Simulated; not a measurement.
Reaction (ligand exchange at the Si–O bond): `N=C(N)O[SiH3]` + `OC(O)(O)O` → `OC(O)(O)O[SiH3]` + `N=C(N)O`

Program: an electronic-structure code. Geometries: PBE0-D4/def2-TZVP. ΔE: electronic, gas phase. CCSD(T)/CBS adds triple-zeta CCSD(T) − MP2 to the extrapolated MP2 energy (def2 sets, frozen cores). Functionals use def2-TZVPP. B3LYP here is the variant with VWN-RPA as its local correlation; programs differ in this. Each species was taken in one conformer, which may not be the lowest.

| level | ΔE (kJ/mol) |
| --- | --- |
| ωB97X-V | -1.5 |
| r2SCAN | -0.2 |
| PBE0 | 0.7 |
| B3LYP | 0.2 |
| HF/def2-TZVPP | -1.5 |
| CCSD(T)/def2-TZVPP | 0.2 |
| SCS-MP2/def2-QZVPP | -0.4 |
| CCSD/CBS(def2) | -0.3 |

Question: What does CCSD(T)/CBS give? (An estimate is asked.)

Answer: The calculation gave: +0.1 kJ/mol. The listed levels differ from it by -1.6, -0.3, 0.6, 0.1, -1.6, 0.1, -0.5, -0.4 kJ/mol.

Largest T1 diagnostic among the species: 0.013.

CCSD(T)/CBS has its own doubt, a few kJ/mol and more with outer-core shells, so smaller differences from it don't rank the levels.

Wall-clock times of runs on species here (8 to 12 atoms): PBE0-D4/def2-TZVPP single point (4 runs), 1.8 to 3.6 s each; CCSD(T)/def2-TZVPP single point (4 runs), 50 s to 5.5 min each. They ran on 2 to 4 threads of various Arm Neoverse and Intel Xeon processors. The hosts were shared, so the times are rough. The program was a development build.
